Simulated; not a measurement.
Reactions of CH₈GaNSi (`C[N]([SiH3])[GaH2]`).

Calculated with an electronic-structure code (gas phase, PBE0-D4/def2-TZVP geometries, no zero-point term in ΔE). CCSD(T)/CBS is the MP2 limit (def2-TZVPP, def2-QZVPP) plus CCSD(T) − MP2 in def2-TZVPP, frozen cores. This one scheme is used for every species. DFT in def2-TZVPP. B3LYP here is the variant with VWN-RPA as its local correlation; programs differ in this. For As, Ga outer-core shells are correlated without core-valence functions, which leaves a few kJ/mol of doubt a bond. Scalar relativity is left out up to krypton. One conformer a species, not always the lowest.

```json
{"reaction": "`C[N]([SiH3])[GaH2]` + `[SiH3][AsH2]` → `[SiH3][AsH][SiH3]` + `C[NH][GaH2]`", "B3LYP-D4 (kJ/mol)": "14", "PBE0-D4 (kJ/mol)": "4", "MP2/CBS(def2) (kJ/mol)": "14"}
{"reaction": "`C[N]([SiH3])[GaH2]` + H₂S → `[SH][GaH2]` + `CN[SiH3]`", "B3LYP-D4 (kJ/mol)": "-42", "PBE0-D4 (kJ/mol)": "-48", "MP2/CBS(def2) (kJ/mol)": "-36"}
{"reaction": "`C[N]([SiH3])[GaH2]` + `CCNC` → `CC[N](C)[GaH2]` + `CN[SiH3]`", "B3LYP-D4 (kJ/mol)": "8", "PBE0-D4 (kJ/mol)": "9", "MP2/CBS(def2) (kJ/mol)": "9"}
{"reaction": "`C[N]([SiH3])[GaH2]` + `COB(S)O[SiH3]` → `[SiH3]OB(S)O[SiH3]` + `C[N](C)[GaH2]`", "B3LYP-D4 (kJ/mol)": "-58", "PBE0-D4 (kJ/mol)": "-55", "MP2/CBS(def2) (kJ/mol)": "-59"}
{"reaction": "`C[N]([SiH3])[GaH2]` + H₂O → `[OH][GaH2]` + `CN[SiH3]`", "B3LYP-D4 (kJ/mol)": "-9", "PBE0-D4 (kJ/mol)": "-6", "MP2/CBS(def2) (kJ/mol)": "2"}
{"reaction": "`C[N]([SiH3])[GaH2]` + `BO` → `B[O][GaH2]` + `CN[SiH3]`", "B3LYP-D4 (kJ/mol)": "-2", "PBE0-D4 (kJ/mol)": "2", "MP2/CBS(def2) (kJ/mol)": "10"}
{"reaction": "`C[N]([SiH3])[GaH2]` → `CN[SiH2][GaH2]`", "B3LYP-D4 (kJ/mol)": "50", "PBE0-D4 (kJ/mol)": "40", "MP2/CBS(def2) (kJ/mol)": "65"}
{"reaction": "`C[N]([SiH3])[GaH2]` + `CN[SiH2]CN` → `CN[SiH2][GaH2]` + `CN([SiH3])CN`", "B3LYP-D4 (kJ/mol)": "81", "PBE0-D4 (kJ/mol)": "71", "MP2/CBS(def2) (kJ/mol)": "100"}
{"reaction": "`C[N]([SiH3])[GaH2]` + `[OH][Ga]([F])[F]` → `[F][Ga]([F])[O][SiH3]` + `C[NH][GaH2]`", "B3LYP-D4 (kJ/mol)": "-46", "PBE0-D4 (kJ/mol)": "-41", "MP2/CBS(def2) (kJ/mol)": "-41"}
{"reaction": "`C[N]([SiH3])[GaH2]` → `C[SiH](N)[GaH2]`", "B3LYP-D4 (kJ/mol)": "-27", "PBE0-D4 (kJ/mol)": "-39", "MP2/CBS(def2) (kJ/mol)": "-21"}
```

Problem. Give the CCSD(T)/CBS values in the same order. (Estimate.)

Solution. The calculation gave: 14, -37, 9, -57, 0, 8, 57, 90, -44, -24 kJ/mol.

Largest T1 diagnostic: 0.016, for `B[O][GaH2]`.

Wall times of runs on species here (3 to 15 atoms): PBE0-D4/def2-TZVPP single point (22 runs), 0.2 to 5.5 s each on 2 to 4 threads, plus one NVIDIA H100 GPU for 2 of the runs; CCSD(T)/def2-QZVPP single point (4 runs), 1.4 to 37 s each on 2 threads, plus one NVIDIA H100 GPU for one of the runs; PBE0-D4/def2-TZVP relaxation (22 runs), 0.6 to 85 s each on 2 to 4 threads, plus one NVIDIA H100 GPU for 3 of the runs; PBE0-D4/def2-TZVP vibrational analysis (19 runs), 0.8 s to 3.1 min each on 2 to 4 threads, plus one NVIDIA H100 GPU for one of the runs. They ran on various AMD EPYC, Arm Neoverse and Intel Xeon processors (where recorded). Some hosts and some GPUs were shared, so the times are rough. The program was a development build.
